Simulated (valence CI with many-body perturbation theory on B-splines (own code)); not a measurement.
Results of a calculation; reference values are marked as such.
# Sg XXXV in three bases

Method: configuration interaction combined with many-body perturbation theory (CI+MBPT): four valence electrons over a frozen Dirac-Fock core [Xe] 4f14, radial functions for each j: 7 s, 7 p, 8 d, 6 f, 4 g, 1 h, with the one-electron correlation potential Σ1, the two-electron term Σ2, the three-electron term Σ3, Breit, model QED; selected CI, second order for the rest, scaled by the run's own slope (own B-spline code, finite nucleus).

The last digits are not significant, and no measured levels were compared; by estimate large intervals hold to a few tenths of a per cent, small ones and those within an open d or f shell to about a per cent. Only levels of the ground parity were solved; by the run's estimate the other parity begins above the list, which can be wrong where configurations are misplaced.

The reference run has the lowest level (5d3/2^4) J=0 and an ionisation energy of 1143.76 eV. Its largest variational space holds 17842 state functions.

Levels are named by their leading jj configuration (3d3/2^4 stands for four electrons in 3d with j = 3/2), which in mixed levels can hold well under half, so a name can repeat and another be missing. Letters in brackets count levels of one name in rising energy.

Changed runs:
A. basis 6 s, 6 p, 5 d, 5 f, 1 g
B. basis 5 s, 5 p, 4 d, 4 f

Excitation energies of the reference run in cm⁻¹, and shifts in cm⁻¹:

```csv
Level,Reference,A,B
(5d3/2^3 5d5/2) J=1,204229,-259,-554
(5d3/2^3 5d5/2) J=4,235269,-47,+403
(5d3/2^3 5d5/2) J=2,241058,-121,+501
(5d3/2^3 5d5/2) J=3,248245,-85,+665
(5d3/2^2 5d5/2^2) J=2 [a],429409,-323,-298
(5d3/2^2 5d5/2^2) J=0 [a],430048,-297,-659
(5d3/2^2 5d5/2^2) J=4 [a],439045,-274,-187
(5d3/2^2 5d5/2^2) J=3 [a],441353,-319,-135
(5d3/2^2 5d5/2^2) J=5,452745,-184,+371
(5d3/2^2 5d5/2^2) J=6,462079,-96,+699
(5d3/2^2 5d5/2^2) J=1,462169,-189,+551
(5d3/2^2 5d5/2^2) J=3 [b],469312,-128,+879
Ionisation energy (eV),1143.76,-0.07,-0.16
```

Cost: 3 timed runs behind this took 44 to 65 s of wall time each, on one thread of Arm Neoverse V2. The hosts were shared with other jobs.
